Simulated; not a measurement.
Relaxation of [AsH3]+ (start shape: pyramidal, angles summing to 284°). Method: frozen-core MP2/def2-TZVP, unrestricted as run.

Input:
```yaml
crystal:
  periodic: [false, false, false]
  atoms:
    - { symbol: As, position_ang: [0.0, 0.0, 0.6056] }
    - { symbol: H, position_ang: [1.2922, 0.0, -0.2019] }
    - { symbol: H, position_ang: [-0.6461, 1.1191, -0.2019] }
    - { symbol: H, position_ang: [-0.6461, -1.1191, -0.2019] }
basis:
  gaussian: { orbitals: def2-TZVP }
correlation:
  method: mp2
scf:
  omitted_lower_state_checks: [cluster_reference, increment]
total_charge: 1
magnetization:
  spin_polarized: true
  initial_magnetization: 1
relax:
  f_tol: 0.004
  max_steps: 150
  escape_saddle: false
```

Output:

```
[...]
these checks for a lower state are left out or cut short: cluster_reference, increment
integrals: 0.02 GiB planned
499 factors; integrals over basis functions are off by at most 3.0e-4 eV
mean field: 0.14 GiB planned
mean field evaluation 1: about -60832.9122 eV, gradient 8.5e0 eV
mean field evaluation 2: about -60832.9133 eV, gradient 8.5e0 eV
mean field evaluation 4: about -60833.5166 eV, gradient 1.4e0 eV
mean field evaluation 8: about -60833.5335 eV, gradient 5.5e-3 eV
mean field -60833.53351228 eV, -2235.5911221261 hartree, gradient 1.8e-6 eV, S^2 0.754676; 0 other end points of the search recorded, 0 dependent functions left out
9 core orbitals not correlated
reference -60833.53351228 eV, -2235.5911221261 hartree; 9, 8 occupied and 48, 49 virtual orbitals, 499 factors
densities: 0.12 GiB planned
second order -6.60611972 eV of doubles, -0.00000000 eV of singles
the calculation of the forces begins
relax step   1: F+E_penalty+E_count = -60840.13963200 eV  Δ(F+E_penalty+E_count) = +0.000e0 eV  max|allowed force component| = 3.427e0 eV/Å  Δτ_max = 0.0000 Å  (39 SCF iters, accepted)
these checks for a lower state are left out or cut short: starts, cluster_reference, orbital_swaps, neighbouring_geometries, increment
integrals: 0.02 GiB planned
499 factors; integrals over basis functions are off by at most 3.2e-4 eV
mean field: 0.14 GiB planned
mean field evaluation 16: about -60834.0408 eV, gradient 5.6e0 eV
mean field -60834.18635162 eV, -2235.6151135294 hartree, gradient 1.3e-6 eV, S^2 0.754689; 0 other end points of the search recorded, 0 dependent functions left out
9 core orbitals not correlated
reference -60834.18635162 eV, -2235.6151135294 hartree; 9, 8 occupied and 48, 49 virtual orbitals, 499 factors
densities: 0.12 GiB planned
second order -6.53255935 eV of doubles, -0.00000000 eV of singles
the calculation of the forces begins
relax step   2: F+E_penalty+E_count = -60840.71891097 eV  Δ(F+E_penalty+E_count) = -5.793e-1 eV  max|allowed force component| = 1.312e0 eV/Å  Δτ_max = 0.1947 Å  (39 SCF iters, accepted)
these checks for a lower state are left out or cut short: starts, cluster_reference, orbital_swaps, neighbouring_geometries, increment
integrals: 0.02 GiB planned
499 factors; integrals over basis functions are off by at most 3.2e-4 eV
mean field: 0.14 GiB planned
mean field evaluation 32: about -60834.2654 eV, gradient 9.6e-7 eV
mean field -60834.26542909 eV, -2235.6180195730 hartree, gradient 9.7e-7 eV, S^2 0.755902; 0 other end points of the search recorded, 0 dependent functions left out
9 core orbitals not correlated
reference -60834.26542909 eV, -2235.6180195730 hartree; 9, 8 occupied and 48, 49 virtual orbitals, 499 factors
densities: 0.12 GiB planned
second order -6.52885317 eV of doubles, -0.00000000 eV of singles
the calculation of the forces begins
relax step   3: F+E_penalty+E_count = -60840.79428226 eV  Δ(F+E_penalty+E_count) = -7.537e-2 eV  max|allowed force component| = 1.941e-1 eV/Å  Δτ_max = 0.0878 Å  (33 SCF iters, accepted)
these checks for a lower state are left out or cut short: starts, cluster_reference, orbital_swaps, neighbouring_geometries, increment
integrals: 0.02 GiB planned
499 factors; integrals over basis functions are off by at most 3.2e-4 eV
mean field: 0.14 GiB planned
mean field -60834.26645727 eV, -2235.6180573580 hartree, gradient 1.3e-6 eV, S^2 0.756219; 0 other end points of the search recorded, 0 dependent functions left out
9 core orbitals not correlated
reference -60834.26645727 eV, -2235.6180573580 hartree; 9, 8 occupied and 48, 49 virtual orbitals, 499 factors
densities: 0.12 GiB planned
second order -6.52986506 eV of doubles, -0.00000000 eV of singles
the calculation of the forces begins
relax step   4: F+E_penalty+E_count = -60840.79632233 eV  Δ(F+E_penalty+E_count) = -2.040e-3 eV  max|allowed force component| = 2.446e-2 eV/Å  Δτ_max = 0.0149 Å  (32 SCF iters, accepted)
these checks for a lower state are left out or cut short: starts, cluster_reference, orbital_swaps, neighbouring_geometries, increment
integrals: 0.02 GiB planned
499 factors; integrals over basis functions are off by at most 3.2e-4 eV
mean field: 0.14 GiB planned
mean field -60834.26577000 eV, -2235.6180321012 hartree, gradient 1.2e-6 eV, S^2 0.756332; 0 other end points of the search recorded, 0 dependent functions left out
9 core orbitals not correlated
reference -60834.26577000 eV, -2235.6180321012 hartree; 9, 8 occupied and 48, 49 virtual orbitals, 499 factors
densities: 0.12 GiB planned
second order -6.53056811 eV of doubles, -0.00000000 eV of singles
the calculation of the forces begins
relax step   5: F+E_penalty+E_count = -60840.79633811 eV  Δ(F+E_penalty+E_count) = -1.577e-5 eV  max|allowed force component| = 1.871e-2 eV/Å  Δτ_max = 0.0047 Å  (33 SCF iters, accepted)
these checks for a lower state are left out or cut short: starts, cluster_reference, orbital_swaps, neighbouring_geometries, increment
integrals: 0.02 GiB planned
499 factors; integrals over basis functions are off by at most 3.2e-4 eV
mean field: 0.14 GiB planned
mean field evaluation 64: about -60834.2661 eV, gradient 1.2e-6 eV
mean field -60834.26611620 eV, -2235.6180448237 hartree, gradient 1.2e-6 eV, S^2 0.756295; 0 other end points of the search recorded, 0 dependent functions left out
9 core orbitals not correlated
reference -60834.26611620 eV, -2235.6180448237 hartree; 9, 8 occupied and 48, 49 virtual orbitals, 499 factors
densities: 0.12 GiB planned
second order -6.53025831 eV of doubles, -0.00000000 eV of singles
the calculation of the forces begins
relax step   6: F+E_penalty+E_count = -60840.79637450 eV  Δ(F+E_penalty+E_count) = -3.640e-5 eV  max|allowed force component| = 5.141e-4 eV/Å  Δτ_max = 0.0014 Å  (35 SCF iters, accepted)
these checks for a lower state are left out or cut short: cluster_reference, increment
integrals: 0.02 GiB planned
499 factors; integrals over basis functions are off by at most 3.2e-4 eV
mean field: 0.14 GiB planned
mean field -60834.26611620 eV, -2235.6180448237 hartree, gradient 1.2e-6 eV, S^2 0.756295; 1 other end points of the search recorded, 0 dependent functions left out
9 core orbitals not correlated
reference -60834.26611620 eV, -2235.6180448237 hartree; 9, 8 occupied and 48, 49 virtual orbitals, 499 factors
densities: 0.12 GiB planned
second order -6.53025831 eV of doubles, -0.00000000 eV of singles
the calculation of the forces begins
Total energy: -60840.79637450 eV, -2235.8580273901 hartree
Atom 0 at     0.000000    -0.000000     0.305030 Å, force    -0.000000     0.000000    -0.000494 eV/Å
Atom 1 at     1.427976     0.000000    -0.101711 Å, force    -0.000514     0.000000     0.000165 eV/Å
Atom 2 at    -0.713988     1.236664    -0.101710 Å, force     0.000257    -0.000445     0.000165 eV/Å
Atom 3 at    -0.713988    -1.236664    -0.101710 Å, force     0.000257     0.000445     0.000165 eV/Å
Dipole moment:    -0.000000     0.000000    -0.105763 e Å
Checks for a lower state left out: cluster_reference, increment
```

Vibrations at the relaxed geometry, end of the output:

```
9 core orbitals not correlated
reference -60834.26616072 eV, -2235.6180464600 hartree; 9, 8 occupied and 48, 49 virtual orbitals, 499 factors
densities: 0.12 GiB planned
second order -6.53020681 eV of doubles, -0.00000000 eV of singles
the calculation of the forces begins
Total energy: -60840.79637482 eV, -2235.8580274017 hartree
Atom 0 at     0.000000     0.000000     0.305030 Å, force     0.000002    -0.000000    -0.000495 eV/Å
Atom 1 at     1.427976     0.000000    -0.101710 Å, force    -0.000515    -0.000000     0.000165 eV/Å
Atom 2 at    -0.713988     1.236663    -0.101709 Å, force     0.000257    -0.000445     0.000165 eV/Å
Atom 3 at    -0.713988    -1.236663    -0.101709 Å, force     0.000257     0.000445     0.000165 eV/Å
Dipole moment:    -0.000000     0.000000    -0.105763 e Å
Vibrations: 704.34 951.97 951.98 2392.08 2451.86 2451.87 cm⁻¹, zero-point energy 0.613975 eV
Checks for a lower state left out: cluster_reference, increment
```

Outcome: the intended bonds are there, in a shape that is pyramidal, angles summing to 338°; minimum. <S²> of the reference = 0.76. Bonds are judged by distance (1.2 times the sum of covalent radii, 1.32 for bridging hydrogen, 1.5 where pieces are held stiffly; atoms across a flat four-ring of two O, N, S or halogen bridges, and doubly bridged s-block atoms, are not joined).
